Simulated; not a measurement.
All-electron atom: Bi3+ in [Kr] 4d10 4f14 5s2 5p5 5d10 6s2 7s1 (not the ground configuration). All-electron calculation, non-relativistic Kohn-Sham, PBE, spin-unpolarised, spherical densities, point nucleus; relativity is left out, which matters for an element this heavy. Program: a radial shooting solver on a logarithmic mesh with Libxc functionals.

Normalised radial functions P(r) = r R(r), r in bohr:

r              4f       6s
0.0009768  0.0000   0.0211
0.001334   0.0000   0.0279
0.001838   0.0000   0.0368
0.002531   0.0000   0.0477
0.003458   0.0000   0.0600
0.004761   0.0000   0.0732
0.006557   0.0000   0.0846
0.008958   0.0001   0.0897
0.01234    0.0004   0.0819
0.01699    0.0012   0.0530
0.02321    0.0036  -0.0005
0.03196    0.0111  -0.0741
0.04402    0.0318  -0.1358
0.06013    0.0829  -0.1318
0.08281    0.2015  -0.0209
0.114      0.4344   0.1474
0.1558     0.7954   0.1981
0.2146     1.2351  -0.0004
0.2955     1.5462  -0.2658
0.4037     1.5165  -0.1979
0.5559     1.1309   0.2238
0.7655     0.6163   0.4403
1.054      0.2308   0.0492
1.44       0.0564  -0.5705
1.983      0.0074  -0.8271
2.731      0.0004  -0.5738
3.731      0.0000  -0.2189
5.139      0.0000  -0.0400
7.077      0.0000  -0.0027
9.668      0.0000  -0.0001
13.31      0.0000  0.0000

4f: eigenvalue -214.40 eV, 0 radial nodes, <r> = 0.431 bohr, 90 % of the charge inside 0.679 bohr. 6s: eigenvalue -40.971 eV, 5 radial nodes at r = 0.0232, 0.0863, 0.214, 0.475, 1.08 bohr, <r> = 2.12 bohr, 90 % of the charge inside 3.01 bohr.

Time and hardware: the calculation behind this took 0.19 s of wall time on one thread (processor not recorded).
